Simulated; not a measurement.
The numbers below are computed, except where a source is named.
Problem. The fermium ion Fm2+, 98 electrons, occupied as [Rn] 5f12. Level of theory: Dirac Kohn-Sham, PBEsol, spin-unpolarised, spherical densities, finite nucleus; open shells fill j = l - 1/2 first; Fermi nuclear charge, rms radius 5.89 fm (estimated from 0.836 A^(1/3) + 0.57 fm) (a radial shooting solver on a logarithmic mesh with Libxc functionals). Some entries of the table are withheld. Estimate them.

orbital,occ.,eigenvalue (hartree),<r> (bohr)
1s1/2,2,-5222.353,0.01201
2s1/2,2,-1008.109,0.04949
2p1/2,2,-976.6022,0.03951
2p3/2,4,-761.8690,0.05089
3s1/2,2,(1),0.1294
3p1/2,2,(2),0.1209
3p3/2,4,(3),0.1412
3d3/2,4,-172.7247,0.1211
3d5/2,6,-163.0085,0.1270
4s1/2,2,-70.01715,0.2793
4p1/2,2,(4),(5)
4p3/2,4,(6),(7)
4d3/2,4,-38.45627,0.3085
4d5/2,6,-36.01917,0.3196
4f5/2,6,-21.61031,0.3022
4f7/2,8,-20.93337,0.3076
5s1/2,2,-16.45390,0.5675
5p1/2,2,(8),0.5842
5p3/2,4,(9),0.6659
5d3/2,4,-5.83676,0.7283
5d5/2,6,-5.31078,0.7564
6s1/2,2,-2.72640,1.256
6p1/2,2,-1.87773,1.399
6p3/2,4,-1.33637,1.675
5f5/2,6,-0.75390,1.093
5f7/2,6,-0.68167,1.135

Solution. 
(1) 3s1/2 eigenvalue (hartree): -261.3911
(2) 3p1/2 eigenvalue (hartree): -246.6108
(3) 3p3/2 eigenvalue (hartree): -196.0661
(4) 4p1/2 eigenvalue (hartree): -63.11016
(5) 4p1/2 <r> (bohr): 0.2760
(6) 4p3/2 eigenvalue (hartree): -49.38631
(7) 4p3/2 <r> (bohr): 0.3148
(8) 5p1/2 eigenvalue (hartree): -13.59149
(9) 5p3/2 eigenvalue (hartree): -10.03102

Run time: the calculation behind this needed 0.19 s (wall time) on one thread of Arm Neoverse V2. The host was shared, so the time is rough.
